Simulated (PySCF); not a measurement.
## Magnetic susceptibility: 3,3,4,4,4-pentafluorobutan-1-ol (OCCC(F)(F)C(F)(F)F, C₄H₅F₅O)

Molfile (atoms numbered from 1):
```
C4H5F5O
     RDKit          3D

 15 14  0  0  0  0  0  0  0  0999 V2000
    1.8651    0.0960   -0.9817 O   0  0  0  0  0  0  0  0  0  0  0  0
    1.1492    0.9931   -0.1864 C   0  0  0  0  0  0  0  0  0  0  0  0
    0.3418    0.3136    0.9322 C   0  0  0  0  0  0  0  0  0  0  0  0
   -0.5680   -0.8075    0.4439 C   0  0  0  0  0  0  0  0  0  0  0  0
    0.1384   -1.8881    0.0419 F   0  0  0  0  0  0  0  0  0  0  0  0
   -1.3375   -1.2425    1.4784 F   0  0  0  0  0  0  0  0  0  0  0  0
   -1.5415   -0.4059   -0.6979 C   0  0  0  0  0  0  0  0  0  0  0  0
   -2.5598   -1.2565   -0.7903 F   0  0  0  0  0  0  0  0  0  0  0  0
   -0.9460   -0.3588   -1.8834 F   0  0  0  0  0  0  0  0  0  0  0  0
   -2.0576    0.8090   -0.4606 F   0  0  0  0  0  0  0  0  0  0  0  0
    2.4778   -0.4140   -0.4385 H   0  0  0  0  0  0  0  0  0  0  0  0
    1.8156    1.7302    0.2846 H   0  0  0  0  0  0  0  0  0  0  0  0
    0.4838    1.5255   -0.8697 H   0  0  0  0  0  0  0  0  0  0  0  0
    1.0154   -0.1381    1.6663 H   0  0  0  0  0  0  0  0  0  0  0  0
   -0.2811    1.0520    1.4393 H   0  0  0  0  0  0  0  0  0  0  0  0
  1  2  1  0
  2  3  1  0
  3  4  1  0
  4  5  1  0
  4  6  1  0
  4  7  1  0
  7  8  1  0
  7  9  1  0
  7 10  1  0
  1 11  1  0
  2 12  1  0
  2 13  1  0
  3 14  1  0
  3 15  1  0
M  END
```

Computed, not measured: GIAO KT3/pcSseg-1 magnetisability, rotational g tensor and spin-rotation constants, non-relativistic, gas phase in PySCF. Geometry: GFN2-xTB.

Q: How diamagnetic is it, and how anisotropic?

A: Isotropic -1233 × 10⁻³⁰ J/T², or -74.2 × 10⁻⁶ cm³/mol; principal values -1311, -1235, -1152 × 10⁻³⁰ J/T², anisotropy 138 × 10⁻³⁰ J/T² (root of half the summed squared differences of the principal values). The susceptibility is in cgs units.

Q: Split it along the inertial axes a, b, c into diamagnetic and paramagnetic parts about the centre of mass, with the quadrupole moment.

A: 
```tsv
axis	χ (10⁻⁶ cm³/mol)	diamagnetic (10⁻⁶ cm³/mol)	paramagnetic (10⁻⁶ cm³/mol)	summed x² of all electrons (Å²)	quadrupole Θ (D Å)
a	-73.4	-703.4	630.0	182.4	+3.49
b	-70.9	-1060.3	989.4	98.3	-3.54
c	-78.4	-1191.1	1112.8	67.5	+0.04
```
Anisotropies 2χaa − χbb − χcc = +2.5 and 2χbb − χaa − χcc = +9.9 × 10⁻⁶ cm³/mol. Θ is traceless in Buckingham's convention.

Q: And the rotational g tensor?

A: 
| axis | rotational constant (GHz) | g | nuclear part | electronic part |
| --- | --- | --- | --- | --- |
| a | 1.7830 | -0.0204 | 0.5074 | -0.5277 |
| b | 1.1623 | -0.0124 | 0.5279 | -0.5403 |
| c | 1.0066 | -0.0082 | 0.5181 | -0.5262 |

Asymmetric top; isotopes 12C, 19F, 1H, 16O; no vibrational averaging.

Cost: the PySCF run behind this (15 atoms in its input) took 47 s of wall time on one thread of Arm Neoverse V1, with a peak memory of 0.75 GiB. The host was shared with other jobs, which can slow a run.
